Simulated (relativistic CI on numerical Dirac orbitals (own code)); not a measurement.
## Electric-dipole transitions in Cf20+

Method of calculation: Dirac-Coulomb-Breit CI, KLI orbitals optimised for each configuration, a model potential for QED, unscaled Slater integrals (own radial code, finite nucleus).

Configuration list (outside the closed core [Kr] 4d10 4f14): 5s2 5p6 5d10, 5s2 5p6 5d9 5f, 5s2 5p6 5d9 6s, 5s2 5p6 5d9 5g, 5s2 5p6 5d9 6p, 5s2 5p5 5d10 5f, 5s2 5p6 5d9 6d, 5s2 5p5 5d10 5g, 5s 5p6 5d10 5f. Double excitations out of closed p, d and f shells are left out; levels of such configurations are missing from the list, as are those of other unlisted configurations, and high levels can miss mixing partners.

```csv
λ vac (nm),Lower,Upper,A (s⁻¹),gf,Branching (%)
5.7163,5s2 5p6 5d9 5f 3H°_4 [18],5s2 5p5 5d10 5f 3G_3 [84],1.57e+12,5.39e+00,57.7
5.7189,5s2 5p6 5d9 5f 1H°_5 [23],5s2 5p5 5d10 5f 3G_4 [87],1.53e+12,6.77e+00,56.5
6.7344,5s2 5p6 5d10 1S_0 [1],5s2 5p6 5d9 6p 1P°_1 [32],2.76e+12,5.64e+00,97.0
6.8474,5s2 5p6 5d10 1S_0 [1],5s2 5p6 5d9 5f 1P°_1 [29],5.08e+12,1.07e+01,99.7
8.3281,5s2 5p6 5d9 5f 3P°_0 [4],5s2 5p5 5d10 5f 3D_1 [71],5.78e+11,1.80e+00,31.7
8.3772,5s2 5p6 5d9 5f 3P°_1 [5],5s2 5p5 5d10 5f 3D_2 [73],4.69e+11,2.47e+00,28.8
8.4144,5s2 5p6 5d9 5f 3P°_1 [5],5s2 5p5 5d10 5f 3D_1 [71],7.71e+11,2.45e+00,42.2
8.5299,5s2 5p6 5d9 5f 3D°_2 [7],5s2 5p5 5d10 5f 3D_2 [73],6.62e+11,3.61e+00,40.7
8.6759,5s2 5p6 5d9 5f 3G°_4 [12],5s2 5p5 5d10 5f 1F_3 [72],4.20e+11,3.32e+00,36.9
8.7034,5s2 5p6 5d9 5f 3H°_5 [8],5s2 5p5 5d10 5f 3G_4 [68],5.45e+11,5.57e+00,53.3
8.7256,5s2 5p6 5d9 5f 3H°_6 [10],5s2 5p5 5d10 5f 3G_5 [69],4.62e+11,5.80e+00,48.9
9.3704,5s2 5p6 5d9 5f 3H°_4 [18],5s2 5p6 5d9 5g 3I_5 [74],7.25e+11,1.05e+01,97.1
9.3998,5s2 5p6 5d9 5f 3H°_5 [8],5s2 5p6 5d9 5g 3I_6 [63],7.04e+11,1.21e+01,96.6
9.4041,5s2 5p6 5d9 5f 3G°_4 [12],5s2 5p6 5d9 5g 1H_5 [65],4.99e+11,7.28e+00,66.7
9.4145,5s2 5p6 5d9 5f 3G°_3 [24],5s2 5p6 5d9 5g 3H_4 [81],4.17e+11,4.98e+00,48.0
9.5252,5s2 5p6 5d9 5f 3G°_4 [26],5s2 5p6 5d9 5g 3G_5 [82],6.41e+11,9.59e+00,68.6
9.5615,5s2 5p6 5d9 5f 3F°_3 [11],5s2 5p6 5d9 5g 3G_4 [61],2.98e+11,3.68e+00,66.5
9.5657,5s2 5p6 5d9 5f 3H°_6 [10],5s2 5p6 5d9 5g 3I_7 [59],7.02e+11,1.44e+01,100.0
9.6045,5s2 5p6 5d9 5f 1H°_5 [23],5s2 5p6 5d9 5g 1I_6 [75],7.08e+11,1.27e+01,99.7
9.6335,5s2 5p6 5d9 5f 3G°_5 [15],5s2 5p6 5d9 5g 3H_6 [66],6.33e+11,1.14e+01,88.0
9.7117,5s2 5p6 5d9 5f 1F°_3 [16],5s2 5p6 5d9 5g 1G_4 [64],4.13e+11,5.26e+00,77.7
9.7430,5s2 5p6 5d9 5f 3F°_4 [14],5s2 5p6 5d9 5g 3G_5 [62],3.17e+11,4.96e+00,64.5
15.876,5s2 5p6 5d9 6p 3F°_3 [22],5s2 5p6 5d9 6d 3G_4 [39],1.55e+11,5.26e+00,48.4
19.335,5s2 5p6 5d9 6s 3D_3 [2],5s2 5p6 5d9 6p 3D°_3 [33],5.84e+10,2.29e+00,58.3
19.661,5s2 5p6 5d9 6s 1D_2 [3],5s2 5p6 5d9 6p 3D°_3 [33],4.16e+10,1.69e+00,41.5
19.952,5s2 5p6 5d9 6s 3D_3 [2],5s2 5p6 5d9 6p 3F°_4 [30],9.60e+10,5.15e+00,100.0
20.003,5s2 5p6 5d9 6s 3D_2 [9],5s2 5p6 5d9 6p 3F°_3 [35],9.44e+10,3.96e+00,99.2
20.020,5s2 5p6 5d9 6s 1D_2 [3],5s2 5p6 5d9 6p 1D°_2 [31],7.61e+10,2.29e+00,80.2
23.197,5s2 5p6 5d9 6p 3F°_4 [30],5s2 5p6 5d9 6d 3G_5 [43],9.61e+10,8.53e+00,45.4
23.226,5s2 5p6 5d9 6p 3F°_3 [35],5s2 5p6 5d9 6d 3G_4 [52],9.57e+10,6.97e+00,46.0
```

Terms are leading LS components. Brackets give the number of a level in order of energy, since labels repeat. The list gives strong lines, with weight on those to low levels, without lines whose two gauges differ by over a factor of 2.5. Levels whose partners in the same complex of configurations lie outside the list can be far off, and so can their lines. Rates are taken at the computed energies, electric ones in the length gauge.

At this charge energies of transitions that change n are usually good to better than 1 %, and those within a shell (Δn = 0) to a few per cent.

LS names give the leading component of a level, which can be under half, so a name can repeat, a term be missing and a line seem to break the LS rules.

The calculation behind this took 1.4 s on one thread of Intel Xeon Platinum 8259CL (Skylake/Cascade Lake). The host was shared with other jobs, which can slow a run.
